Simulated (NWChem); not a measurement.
System: InH₅O₃; SMILES of its parts O.[OH][InH][OH]

```xyz
9

In     0.4720    -0.0006    -0.2121
H      1.4129    -0.0018    -1.6373
O     -0.0372    -1.5862     0.9447
H      0.4015    -2.4210     0.7560
O     -0.0332     1.5863     0.9448
H      0.4075     2.4200     0.7559
O     -1.8609     0.0023    -0.2267
H     -1.8031     0.7764     0.3709
H     -1.8050    -0.7720     0.3708
```
Atoms are numbered in this order, from 1.

Level: PBE0/def2-SVP with def2 effective core potentials on In (NWChem), optimised geometry, unscaled harmonic frequencies. def2 effective core potentials on In; no spin-orbit coupling.

| frequency (cm⁻¹) | IR intensity (km/mol) |
|---|---|
| 56 | 0.0 |
| 157 | 18.6 |
| 178 | 74.3 |
| 193 | 0.4 |
| 220 | 71.9 |
| 299 | 54.7 |
| 429 | 69.5 |
| 442 | 112.5 |
| 536 | 65.8 |
| 581 | 34.8 |
| 588 | 86.7 |
| 724 | 51.4 |
| 759 | 75.8 |
| 797 | 0.1 |
| 801 | 569.2 |
| 1652 | 56.3 |
| 1850 | 128.4 |
| 3611 | 79.9 |
| 3680 | 219.3 |
| 3925 | 83.7 |
| 3925 | 4.7 |

- zero-point energy = 36.3 kcal/mol
- thermal correction to the enthalpy at 298.15 K (with zero-point energy) = 41.8 kcal/mol
- heat capacity Cv = 26.0 cal/(mol K)
- entropy at 298.15 K and 1 atm (symmetry number 1) = 86.9 cal/(mol K)

Rigid rotor and harmonic oscillator; modes under 100 cm⁻¹ make the entropy uncertain.
